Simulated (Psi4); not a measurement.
Psi4 was given this input:
```
memory 2 GB

molecule {
0 1
S     0.01393578   -0.00400644    0.37782868
O    -0.03321683    1.22242899   -0.36419754
O     0.00534526   -1.21441610   -0.39145982
}

set {
  basis def2-svp
}

energy('svwn')
print_variables()
```

**Question.** Give the dipole moment at the level SVWN/def2-SVP (Psi4).

**Answer.** 1.71 D

**Question.** What is the computed number of basis functions (SVWN/def2-SVP)?

**Answer.** 46

**Question.** Predict the nuclear repulsion energy from SVWN/def2-SVP.

**Answer.** 108.3509 Eh

**Question.** Give the total energy at the level SVWN/def2-SVP.

**Answer.** -546.5817 Eh
